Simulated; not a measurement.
Results of a calculation; reference values are marked as such.
Species: neutral livermorium. Configuration: [Rn] 5f14 6d10 7s2 7p4 (a chosen configuration; the ground configuration is not known).

Level of theory: scalar-relativistic Kohn-Sham, PBE, spin-polarised, spherical densities, finite nucleus; open shells are filled with parallel spins first (spin-orbit coupling, left out, can overturn this in heavy ions); Fermi nuclear charge, rms radius 6.12 fm (estimated from 0.836 A^(1/3) + 0.57 fm) (a radial shooting solver on a logarithmic mesh with Libxc functionals).

Energy parts (eV):
total: -1405337.32
kinetic: 1924255.27
electron-nucleus: -3802438.54
Hartree: 492736.15
exchange-correlation: -19890.19

Orbitals (lengths in bohr, moments of r in powers of bohr; <r^-3> diverges for s and p1/2; r(90%) holds 90 % of the orbital's charge):
orbital  occ.  eigenvalue (eV)      <r^4>  <r^-3>  r(90%)
1s up       1        -211997.0  4.917e-08       -  0.0176
1s down     1        -211996.9  4.917e-08       -  0.0176
2s up       1        -43963.45  5.822e-06       -  0.0611
2s down     1        -43963.44  5.822e-06       -  0.0611
2p up       3        -32115.59  7.699e-06  138300  0.0654
2p down     3        -32115.58  7.699e-06  138300  0.0654
3s up       1        -11894.84  0.0002096       -   0.149
3s down     1        -11894.83  0.0002096       -   0.149
3p up       3        -8750.846  0.0003326   36990   0.168
3p down     3        -8750.835  0.0003326   36990   0.168
3d up       5        -6985.574  0.0002726    3062   0.160
3d down     5        -6985.565  0.0002726    3062   0.160
4s up       1        -3467.784   0.003889       -   0.308
4s down     1        -3467.771   0.003889       -   0.308
4p up       3        -2452.390   0.006663   10910   0.352
4p down     3        -2452.376   0.006663   10910   0.352
4d up       5        -1782.015   0.008140   856.1   0.372
4d down     5        -1782.001   0.008140   856.1   0.372
4f up       7        -1178.858   0.007225   200.9   0.363
4f down     7        -1178.844   0.007225   200.9   0.363
5s up       1        -938.7224    0.05463       -   0.592
5s down     1        -938.6961    0.05463       -   0.592
5p up       3        -597.6608     0.1038    3205   0.696
5p down     3        -597.6372     0.1037    3205   0.696
5d up       5        -349.9403     0.1734   225.1   0.794
5d down     5        -349.9105     0.1734   225.1   0.794
5f up       7        -125.8007     0.3600   40.59   0.954
5f down     7        -125.7596     0.3599   40.60   0.954
6s up       1        -190.9283     0.8588       -    1.18
6s down     1        -190.8597     0.8588       -    1.18
6p up       3         -94.3384      2.160   707.7    1.49
6p down     3         -94.2796      2.152   707.8    1.48
6d up       5         -26.4338      8.145   33.24    2.07
6d down     5         -26.2054      7.846   33.63    2.05
7s up       1         -21.7532      27.81       -    2.82
7s down     1         -21.0188      26.82       -    2.79
7p up       3          -5.6509      179.2   65.04    4.50
7p down     1          -4.5548      204.8   64.49    4.64

The highest occupied level is 7p down at -4.555 eV. The electron density at the nucleus is 5.917e+07 e/bohr^3 (large components only). Summed over all electrons, <r^2> = 96.78 bohr^2, which gives a Langevin (diamagnetic) susceptibility term of -76.6 x 10^-6 cm^3/mol.

The run behind this needed 0.38 s of wall time on one thread (processor not recorded).
